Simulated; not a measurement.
Results of a calculation; reference values are marked as such.
Hs, 108 electrons, occupied as [Rn] 5f14 6d6 7s2. Level of theory: Dirac Kohn-Sham, PBEsol, spin-unpolarised, spherical densities, finite nucleus; open shells fill j = l - 1/2 first; Fermi nuclear charge, rms radius 5.97 fm (estimated from 0.836 A^(1/3) + 0.57 fm) (a radial shooting solver on a logarithmic mesh with Libxc functionals).

Normalised radial functions P(r) = r R(r) (large component), r in bohr:

r            5f5/2    6p3/2    5f7/2
0.0007585   0.0000   0.0015   0.0000
0.0008901   0.0000   0.0020   0.0000
0.001045    0.0000   0.0027   0.0000
0.001236    0.0000   0.0036   0.0000
0.00145     0.0000   0.0048   0.0000
0.001702    0.0000   0.0064   0.0000
0.002013    0.0000   0.0085   0.0000
0.002362    0.0000   0.0112   0.0000
0.002772    0.0000   0.0147   0.0000
0.003253    0.0000   0.0192   0.0000
0.003848    0.0000   0.0253   0.0000
0.004516    0.0000   0.0327   0.0000
0.005299    0.0001   0.0420   0.0000
0.006268    0.0001   0.0541   0.0001
0.007356    0.0002   0.0681   0.0001
0.008633    0.0003   0.0848   0.0002
0.01013     0.0006   0.1040   0.0004
0.01198     0.0010   0.1266   0.0007
0.01406     0.0017   0.1494   0.0013
0.0165      0.0029   0.1718   0.0022
0.01952     0.0051   0.1918   0.0040
0.02291     0.0086   0.2037   0.0069
0.02688     0.0142   0.2038   0.0118
0.03155     0.0233   0.1868   0.0198
0.03732     0.0384   0.1454   0.0333
0.0438      0.0607   0.0809   0.0535
0.05139     0.0939  -0.0057   0.0839
0.0608      0.1441  -0.1101   0.1307
0.07135     0.2099  -0.2038   0.1928
0.08372     0.2947  -0.2663   0.2739
0.09825     0.3964  -0.2706   0.3726
0.1162      0.5124  -0.1924   0.4872
0.1364      0.6146  -0.0422   0.5911
0.1601      0.6837   0.1473   0.6657
0.1893      0.6875   0.3195   0.6800
0.2222      0.5956   0.3814   0.6020
0.2607      0.3939   0.2927   0.4163
0.306       0.0887   0.0603   0.1261
0.362      -0.3049  -0.2535  -0.2565
0.4248     -0.6866  -0.4886  -0.6355
0.4985     -1.0032  -0.5416  -0.9579
0.5897     -1.2019  -0.3484  -1.1706
0.692      -1.2389   0.0218  -1.2250
0.812      -1.1432   0.4507  -1.1463
0.9529     -0.9578   0.8058  -0.9742
1.127      -0.7227   1.0025  -0.7470
1.323      -0.5060   1.0016  -0.5321
1.552      -0.3248   0.8586  -0.3484
1.836      -0.1852   0.6328  -0.2035
2.155      -0.0983   0.4160  -0.1110
2.529      -0.0470   0.2409  -0.0548
2.968      -0.0200   0.1219  -0.0242
3.511      -0.0070   0.0508  -0.0089
4.12       -0.0022   0.0185  -0.0030
4.835      -0.0006   0.0056  -0.0008
5.719      -0.0001   0.0012  -0.0002
6.711      0.0000   0.0002  0.0000
7.876      0.0000   0.0000  0.0000
9.242      0.0000   0.0000  0.0000
10.93      0.0000   0.0000  0.0000
12.83      0.0000   0.0000  0.0000

5f5/2: eigenvalue -44.085 eV, 1 radial node at r = 0.318 bohr, <r> = 0.794 bohr, 90 % of the charge inside 1.21 bohr. 6p3/2: eigenvalue -40.324 eV, 4 radial nodes at r = 0.0509, 0.142, 0.316, 0.686 bohr, <r> = 1.37 bohr, 90 % of the charge inside 1.97 bohr. 5f7/2: eigenvalue -39.597 eV, 1 radial node at r = 0.324 bohr, <r> = 0.815 bohr, 90 % of the charge inside 1.25 bohr.

Timing: the run behind this took 0.22 s of wall time on one thread of Arm Neoverse V2. The host was shared with other jobs, which can slow a run.
